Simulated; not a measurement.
Cost and result up the ladder for W(CH)Cl3 (CHCl3W) (6 atoms). Charge 0, multiplicity 1. Geometry: PBE-D4/def2-SVP.

```csv
atom,x (Å),y (Å),z (Å)
W1,0.314,0.175,-0.341
C2,-0.798,-0.444,0.865
H3,-1.496,-0.833,1.621
Cl4,0.893,2.233,0.458
Cl5,-0.926,0.217,-2.256
Cl6,2.013,-1.349,-0.348
```

The program on 4 threads of Arm Neoverse V2 on a shared host. Times are rough, and most runs start from the orbitals of an earlier one. No level here is sound enough to serve as a yardstick. Binding counts from free atoms at the same level (W quintet, C triplet, H doublet, Cl doublet; other spins of the atoms weren't run), without zero-point energy or a counterpoise term.

In the def2 sets W takes a core potential; there is no spin–orbit coupling. B3LYP takes the VWN-RPA correlation.

Run but left out: HF/def2-TZVP, CCSD(T)/def2-TZVP (restricted singlet, unstable towards broken spin symmetry); PBE-QIDH/def2-TZVP (restricted singlet, unstable in another Hartree–Fock run and untested here).

| level | functions | wall time |
| --- | --- | --- |
| LDA (SPW92)/def2-TZVP | 188 | 1.1 s |
| BLYP-D4/def2-TZVP | 188 | 2.2 s |
| B3LYP-D4/def2-TZVP | 188 | 3.3 s |
| ωB97X-V/def2-TZVP | 188 | 9 s |

(1) Estimate what each level gives for the binding energy per atom (eV).

Results:

(1) 
| level | binding energy per atom (eV) | remarks |
| --- | --- | --- |
| LDA (SPW92)/def2-TZVP | 4.70 | restricted SCF unstable in HF |
| BLYP-D4/def2-TZVP | 4.01 | restricted SCF unstable in HF |
| B3LYP-D4/def2-TZVP | 3.91 | restricted SCF unstable in HF |
| ωB97X-V/def2-TZVP | 3.95 | restricted SCF unstable in HF |
